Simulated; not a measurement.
Someone proposes this structure and relaxes it. C2H4AlN, drawn as C1=[N][AlH][CH2]1.

```xyz
8

N      0.2487     1.4217    -0.1735
C     -0.9181     0.8360     0.0335
C     -0.3516    -0.5687     0.1015
Al     1.3548    -0.1089    -0.1616
H     -1.9309     1.2130     0.1248
H     -0.7550    -1.2012    -0.7167
H     -0.5236    -1.0199     1.1011
H      2.8757    -0.5721    -0.3090
```
Charge 0, spin multiplicity 1.

Question: Does this structure survive relaxation with PBE/def2-TZVP, restricted as run, and what comes out?

Answer: After 6 energy evaluations the energy has fallen by 44.7 kcal/mol and the four-membered ring survives with all its drawn bonds, though its shape changes. The cross-ring contact C2–Al4 shortens (2.47 → 2.20 Å) and is newly counted as a bond by the distance rule. The end point (Cs): first-order saddle, 54i cm⁻¹. The lowest imaginary mode moves mainly H8, H5, H6, H7. The symmetry of the start probably held the run here.
A push along the imaginary mode changes the energy by only -0.01 kcal/mol: the bonds are those of the previous point (now against before: another conformation, H–Al–C–H torsions 55/86° against 71°). The end point (C1): minimum.

Final geometry:
Distances (Å): N1–C2 1.294, N1–Al4 1.872, C2–C3 1.535, C2–Al4 2.196, C2–H5 1.112, C3–Al4 1.976, C3–H6 1.101, C3–H7 1.101, Al4–H8 1.598; angles (°): C2–N1–Al4 85.8, N1–C2–C3 118.8, N1–C2–Al4 58.2, N1–C2–H5 121.2, C3–C2–Al4 61.0, C3–C2–H5 120.0, Al4–C2–H5 173.7, C2–C3–Al4 76.3, C2–C3–H6 111.7, C2–C3–H7 114.5, Al4–C3–H6 118.5, Al4–C3–H7 124.2, H6–C3–H7 107.7, N1–Al4–C2 36.0, N1–Al4–C3 78.6, N1–Al4–H8 135.4, C2–Al4–C3 42.8, C2–Al4–H8 168.1, C3–Al4–H8 145.3.

Bonds are judged by distance (1.2 times the sum of covalent radii, 1.32 for bridging hydrogen, 1.5 where pieces are held stiffly; atoms across a flat four-ring of two O, N, S or halogen bridges, and doubly bridged s-block atoms, are not joined).
